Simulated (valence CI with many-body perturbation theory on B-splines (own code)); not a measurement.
# E1 transitions of Ra⁸¹⁺

Computed by valence CI with perturbative core correlation (CI+MBPT): five valence electrons over a frozen Dirac-Fock core [He], radial functions for each j: 9 s, 9 p, 8 d, 6 f, 3 g, 1 h, with the one-electron correlation potential Σ1, the two-electron term Σ2, the three-electron term Σ3, Breit, model QED; selected CI, second order for the rest (own B-spline code, finite nucleus).

No measured spectrum was set against this ion. As an estimate, large intervals hold to a few tenths of a per cent, small ones and those within an open d or f shell to about a per cent. Among the levels kept, up to 1200 cm⁻¹ of a level comes from second order outside the variational space, and about a tenth of that is noise between levels of different J, which matters for small intervals.

Lines 51 to 100 of 256 in falling wavelength, among levels below 17485 eV, chosen from the strongest by gf and those to the six lowest levels. Wavelengths and rates use the calculated energies. Electric multipoles are in the length gauge, E1 and E2 with the static RPA response of the core. Weak lines are less certain than strong ones. Lines between different terms over intervals too small for the method are left out, as are lines whose strength nearly cancels. The highest levels of a list are the least certain.

Levels are named by their leading jj configuration (3d3/2^4 stands for four electrons in 3d with j = 3/2), which in mixed levels can hold well under half, so a name can repeat and another be missing. Letters in brackets count levels of one name in rising energy.

| λ vac (Å) | Upper | Lower | A (s⁻¹) | S (a.u.) |
| --- | --- | --- | --- | --- |
| 11.60 | (2s^2 2p1/2 2p3/2 3d3/2) J=3/2 [a] | (2s^2 2p1/2 2p3/2 3p1/2) J=1/2 | 3.21e+12 | 9.89e-03 |
| 11.60 | (2s 2p1/2^2 2p3/2 3d3/2) J=1/2 [a] | (2s 2p1/2^2 2p3/2 3p1/2) J=3/2 [a] | 5.99e+12 | 9.23e-03 |
| 11.60 | (2s^2 2p1/2 2p3/2 3p3/2) J=3/2 [a] | (2s^2 2p1/2 2p3/2 3s) J=5/2 | 9.09e+11 | 2.80e-03 |
| 11.59 | (2s^2 2p1/2 2p3/2 3p3/2) J=1/2 [a] | (2s^2 2p1/2 2p3/2 3s) J=1/2 | 5.49e+12 | 8.44e-03 |
| 11.55 | (2s 2p1/2^2 2p3/2 3d3/2) J=1/2 [b] | (2s 2p1/2^2 2p3/2 3p1/2) J=1/2 | 5.18e+12 | 7.87e-03 |
| 11.54 | (2s^2 2p1/2 2p3/2 3p3/2) J=7/2 | (2s^2 2p1/2 2p3/2 3s) J=5/2 | 8.56e+12 | 5.20e-02 |
| 11.53 | (2s^2 2p1/2 2p3/2 3p3/2) J=3/2 [a] | (2s^2 2p1/2 2p3/2 3s) J=1/2 | 2.30e+12 | 6.98e-03 |
| 11.50 | (2s^2 2p1/2 2p3/2 3p3/2) J=5/2 [a] | (2s^2 2p1/2 2p3/2 3s) J=3/2 [a] | 8.54e+12 | 3.85e-02 |
| 11.50 | (2s^2 2p1/2 2p3/2 3d3/2) J=1/2 [a] | (2s^2 2p1/2 2p3/2 3p1/2) J=1/2 | 5.25e+12 | 7.88e-03 |
| 11.48 | (2s 2p1/2^2 2p3/2 3p3/2) J=5/2 [a] | (2s 2p1/2^2 2p3/2 3s) J=3/2 [a] | 3.45e+12 | 1.54e-02 |
| 11.45 | (2s 2p1/2^2 2p3/2 3p3/2) J=7/2 | (2s 2p1/2^2 2p3/2 3s) J=5/2 | 7.76e+12 | 4.60e-02 |
| 11.43 | (2s 2p1/2^2 2p3/2 3p3/2) J=1/2 [a] | (2s 2p1/2^2 2p3/2 3s) J=3/2 [a] | 7.36e+12 | 1.08e-02 |
| 11.42 | (2s^2 2p1/2 2p3/2 3d3/2) J=5/2 [b] | (2s^2 2p1/2 2p3/2 3p1/2) J=5/2 | 2.03e+12 | 8.95e-03 |
| 11.40 | (2s^2 2p1/2 2p3/2 3p3/2) J=3/2 [a] | (2s^2 2p1/2 2p3/2 3s) J=3/2 [a] | 1.12e+12 | 3.27e-03 |
| 11.38 | (2s 2p1/2^2 2p3/2 3p3/2) J=3/2 [b] | (2s 2p1/2^2 2p3/2 3s) J=3/2 [b] | 3.97e+12 | 1.15e-02 |
| 11.36 | (2s^2 2p1/2 2p3/2 3d3/2) J=3/2 [b] | (2s^2 2p1/2 2p3/2 3p1/2) J=5/2 | 1.32e+12 | 3.82e-03 |
| 11.36 | (2s^2 2p1/2^2 3p3/2) J=3/2 | (2s^2 2p1/2^2 3s) J=1/2 | 9.07e+12 | 2.62e-02 |
| 11.34 | (2s^2 2p1/2 2p3/2 3p3/2) J=3/2 [b] | (2s^2 2p1/2 2p3/2 3s) J=3/2 [b] | 2.73e+12 | 7.85e-03 |
| 11.32 | (2s 2p1/2^2 2p3/2 3p3/2) J=3/2 [a] | (2s 2p1/2^2 2p3/2 3s) J=5/2 | 1.72e+12 | 4.94e-03 |
| 11.25 | (2s^2 2p1/2 2p3/2 3p3/2) J=5/2 [b] | (2s^2 2p1/2 2p3/2 3s) J=3/2 [b] | 4.59e+12 | 1.94e-02 |
| 11.24 | (2s 2p1/2^2 2p3/2 3p3/2) J=3/2 [b] | (2s 2p1/2^2 2p3/2 3s) J=1/2 | 5.13e+12 | 1.44e-02 |
| 11.24 | (2s^2 2p1/2 2p3/2 3p3/2) J=3/2 [b] | (2s^2 2p1/2 2p3/2 3s) J=5/2 | 9.58e+11 | 2.69e-03 |
| 11.24 | (2s^2 2p1/2 2p3/2 3d3/2) J=3/2 [b] | (2s^2 2p1/2 2p3/2 3p1/2) J=3/2 [a] | 9.57e+11 | 2.68e-03 |
| 11.18 | (2s 2p1/2^2 2p3/2 3p3/2) J=1/2 [b] | (2s 2p1/2^2 2p3/2 3s) J=1/2 | 7.39e+12 | 1.02e-02 |
| 11.18 | (2s^2 2p1/2 2p3/2 3p3/2) J=3/2 [b] | (2s^2 2p1/2 2p3/2 3s) J=1/2 | 2.87e+12 | 7.93e-03 |
| 11.16 | (2s^2 2p1/2 2p3/2 3p3/2) J=5/2 [b] | (2s^2 2p1/2 2p3/2 3s) J=5/2 | 4.79e+12 | 1.97e-02 |
| 11.11 | (2s^2 2p1/2 2p3/2 3d3/2) J=1/2 [b] | (2s^2 2p1/2 2p3/2 3p1/2) J=3/2 [a] | 1.73e+12 | 2.34e-03 |
| 11.09 | (2s 2p1/2^2 2p3/2 3p3/2) J=5/2 [a] | (2s 2p1/2^2 2p3/2 3s) J=5/2 | 4.96e+12 | 2.01e-02 |
| 11.06 | (2s^2 2p1/2 2p3/2 3p3/2) J=3/2 [b] | (2s^2 2p1/2 2p3/2 3s) J=3/2 [a] | 3.20e+12 | 8.53e-03 |
| 10.94 | (2s^2 2p1/2 2p3/2 3p3/2) J=1/2 [b] | (2s^2 2p1/2 2p3/2 3s) J=3/2 [b] | 8.01e+12 | 1.04e-02 |
| 10.80 | (2s^2 2p1/2 2p3/2 3p3/2) J=1/2 [b] | (2s^2 2p1/2 2p3/2 3s) J=1/2 | 2.54e+12 | 3.15e-03 |
| 10.65 | (2s 2p1/2^2 2p3/2 3p3/2) J=5/2 [b] | (2s 2p1/2^2 2p3/2 3s) J=3/2 [a] | 9.48e+11 | 3.39e-03 |
| 4.637 | (2s^2 2p3/2^3) J=3/2 | (2s 2p1/2^2 2p3/2^2) J=1/2 | 6.72e+10 | 1.32e-05 |
| 4.411 | (2s^2 2p3/2^3) J=3/2 | (2s 2p1/2^2 2p3/2^2) J=5/2 | 8.02e+10 | 1.36e-05 |
| 3.468 | (2s 2p1/2 2p3/2^3) J=3/2 [a] | (2s^2 2p1/2 2p3/2^2) J=1/2 | 4.44e+11 | 3.66e-05 |
| 3.415 | (2s 2p1/2^2 2p3/2^2) J=5/2 | (2s^2 2p1/2^2 2p3/2) J=3/2 | 1.74e+13 | 2.05e-03 |
| 3.400 | (2s 2p1/2 2p3/2^3) J=3/2 [a] | (2s^2 2p1/2 2p3/2^2) J=5/2 | 1.80e+12 | 1.40e-04 |
| 3.380 | (2s 2p1/2 2p3/2^3) J=3/2 [a] | (2s^2 2p1/2 2p3/2^2) J=3/2 | 5.39e+13 | 4.11e-03 |
| 3.360 | (2s 2p1/2 2p3/2^3) J=5/2 | (2s^2 2p1/2 2p3/2^2) J=5/2 | 5.24e+13 | 5.89e-03 |
| 3.342 | (2s 2p1/2 2p3/2^3) J=1/2 | (2s^2 2p1/2 2p3/2^2) J=1/2 | 3.74e+13 | 1.38e-03 |
| 3.340 | (2s 2p1/2 2p3/2^3) J=5/2 | (2s^2 2p1/2 2p3/2^2) J=3/2 | 3.51e+12 | 3.87e-04 |
| 3.338 | (2s 2p1/2 2p3/2^3) J=3/2 [b] | (2s^2 2p1/2 2p3/2^2) J=1/2 | 3.52e+13 | 2.59e-03 |
| 3.335 | (2s 2p1/2^2 2p3/2 3p3/2) J=5/2 [b] | (2s^2 2p1/2^2 3p3/2) J=3/2 | 7.14e+13 | 7.84e-03 |
| 3.335 | (2p1/2^2 2p3/2^3) J=3/2 | (2s 2p1/2^2 2p3/2^2) J=3/2 | 1.11e+14 | 8.12e-03 |
| 3.334 | (2p1/2 2p3/2^4) J=1/2 | (2s 2p1/2 2p3/2^3) J=3/2 [b] | 1.50e+14 | 5.50e-03 |
| 3.333 | (2p1/2^2 2p3/2^3) J=3/2 | (2s 2p1/2^2 2p3/2^2) J=1/2 | 2.65e+13 | 1.94e-03 |
| 3.330 | (2p1/2 2p3/2^4) J=1/2 | (2s 2p1/2 2p3/2^3) J=1/2 | 7.29e+13 | 2.66e-03 |
| 3.328 | (2s 2p1/2^2 2p3/2 3d3/2) J=3/2 [b] | (2s^2 2p1/2^2 3d3/2) J=3/2 | 7.37e+13 | 5.36e-03 |
| 3.326 | (2s 2p3/2^4) J=1/2 | (2s^2 2p3/2^3) J=3/2 | 1.15e+14 | 4.19e-03 |
| 3.325 | (2s 2p1/2^2 2p3/2 3d3/2) J=5/2 [b] | (2s^2 2p1/2^2 3d3/2) J=3/2 | 6.45e+13 | 7.02e-03 |

Run time: the calculation behind this took 2.9 min on one thread of Arm Neoverse V1. The host was shared with other jobs, which can slow a run.
